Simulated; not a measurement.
Reactions of BClH₆Si₂ (`[SiH3]B[SiH2]Cl`).

Gas-phase electronic energies from the program, PBE0-D4/def2-TZVP geometries. CBS: MP2 limit from def2 TZ/QZ plus the TZ coupled-cluster correction, frozen cores. This one scheme is used for every species. Double bonds are as drawn, so ΔE can hold a change between cis and trans. Each species was taken in one conformer, which may not be the lowest.

Question: Order these by ΔE at CCSD(T)/CBS, lowest first. (An estimate is asked.)
A. `[SiH3]B[SiH2]Cl` + `CS[Si](F)(Cl)Cl` → `F[Si](Cl)(Cl)S[SiH2]Cl` + `CB[SiH3]`
B. `[SiH3]B[SiH2]Cl` + `CB(C)N` → `CB(C)N[SiH3]` + `B[SiH2]Cl`
C. `[SiH3]B[SiH2]Cl` + `NC1O[SiH2]1` → `NB[SiH2]Cl` + `[SiH3]C1O[SiH2]1`
D. `[SiH3]B[SiH2]Cl` + `N=C=CN` → `N=C=CNB[SiH3]` + `[SiH3]Cl`
E. `[SiH3]B[SiH2]Cl` + `O=C/C=[CH]/[AlH2]` → `[AlH2]/[CH]=C/B[SiH3]` + `O=C[SiH2]Cl`
F. `[SiH3]B[SiH2]Cl` + H–F → `FB[SiH2]Cl` + SiH₄
G. `[SiH3]B[SiH2]Cl` + `N[SiH3]` → `[SiH3]BN[SiH3]` + `[SiH3]Cl`
H. `[SiH3]B[SiH2]Cl` + `CN[SiH2]Cl` → `CN([SiH3])[SiH2]Cl` + `B[SiH2]Cl`

Answer: C (-49.0 kcal/mol), D (-41.2 kcal/mol), G (-36.0 kcal/mol), F (-34.0 kcal/mol), A (-31.7 kcal/mol), H (-14.4 kcal/mol), B (-11.4 kcal/mol), E (-2.1 kcal/mol).

Largest T1 diagnostic: 0.016, for `N=C=CNB[SiH3]`.

Wall times of runs on species here: PBE0-D4/def2-TZVP vibrational analysis (19 runs), 1.2 s to 5.2 min each. They ran on 2 to 4 threads of various AMD EPYC, Arm Neoverse and Intel Xeon processors (where recorded). Some shared hosts; development build.
